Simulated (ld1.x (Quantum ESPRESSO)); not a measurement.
## PW91 PAW dataset for lawrencium (Lr), scalar-relativistic all-electron reference.

```
Element                 : lawrencium (Lr)
Generator               : ld1.x (Quantum ESPRESSO) 7.5
Type                    : PAW
Functional              : PW91
Relativity              : scalar-relativistic
Frozen core             : [Xe] 4f14
Valence charge          : 35
Reference configuration : 5d10 5f14 6s2 6p6 6d0 7s2 7p0 (charge +1)
Partial waves           : 6s (bound): rcut 1.50, rcutus 1.80 bohr; 7s (bound): rcut 1.50, rcutus 1.80 bohr; 6p (bound): rcut 2.00, rcutus 2.50 bohr; 7p (bound, empty): rcut 2.00, rcutus 2.50 bohr; 5d (bound): rcut 0.90, rcutus 1.20 bohr; 6d (bound, empty): rcut 0.90, rcutus 1.20 bohr; 5f (bound): rcut 1.15, rcutus 1.30 bohr; 5f channel at 0.1 Ry: rcut 1.15, rcutus 1.30 bohr
Local potential         : all-electron potential smoothed inside 2.36 bohr (lloc = -1)
Core correction         : a·sin(br)/r model core, default radius (ld1.x builds one for every PAW set, though the input has nlcc=.false.)
Augmentation charge     : BG, radius 0.95 bohr
```

All-electron outer shells of the reference configuration (PW91, scalar-relativistic, ld1.x):

```json
{"shell": "5s", "level (eV)": "-507.85", "outermost node (bohr)": "0.31", "outermost maximum (bohr)": "0.51"}
{"shell": "5p", "level (eV)": "-327.37", "outermost node (bohr)": "0.34", "outermost maximum (bohr)": "0.58"}
{"shell": "5d", "level (eV)": "-166.06", "outermost node (bohr)": "0.36", "outermost maximum (bohr)": "0.64"}
{"shell": "6s", "level (eV)": "-79.16", "outermost node (bohr)": "0.62", "outermost maximum (bohr)": "1.07"}
{"shell": "6p", "level (eV)": "-37.81", "outermost node (bohr)": "0.72", "outermost maximum (bohr)": "1.32"}
{"shell": "5f", "level (eV)": "-19.77", "outermost node (bohr)": "0.35", "outermost maximum (bohr)": "0.76"}
{"shell": "7s", "level (eV)": "-11.54", "outermost node (bohr)": "1.40", "outermost maximum (bohr)": "2.76"}
{"shell": "6d", "level (eV)": "-8.10", "outermost node (bohr)": "0.86", "outermost maximum (bohr)": "1.99"}
{"shell": "7p", "level (eV)": "-6.00", "outermost node (bohr)": "1.83", "outermost maximum (bohr)": "3.87"}
```

Question: Is the overlap operator S = 1 + Σ q|β⟩⟨β| positive definite (Bessel basis up to 400 Ry)?

Answer: No: its lowest eigenvalue is -182.674, in the p channel, so the generalised eigenproblem breaks down once the basis is large enough.

Its largest configuration-test error is +11 meV (5d10 5f14 6s2 6p6 6d0 7s0 7p0). Test run stopped at test 4 of 7 (negative rho), 1 before it not solved. Not counted: 5d10 5f14 6s2 6p6 6d0 7s1 7p0 (pseudo-atom not self-consistent, printed error -628 meV).

The ghost test of this file was not conclusive. Its overlap operator is not positive definite in a basis up to 400 Ry (lowest eigenvalue s -0.63, p -182.67), so the file is unfit for use: the generalised eigenproblem breaks down once the basis is large enough, and its test numbers describe a broken file.

Time and hardware: the calculation behind this took 5.1 s (wall time) on one thread (processor not recorded).
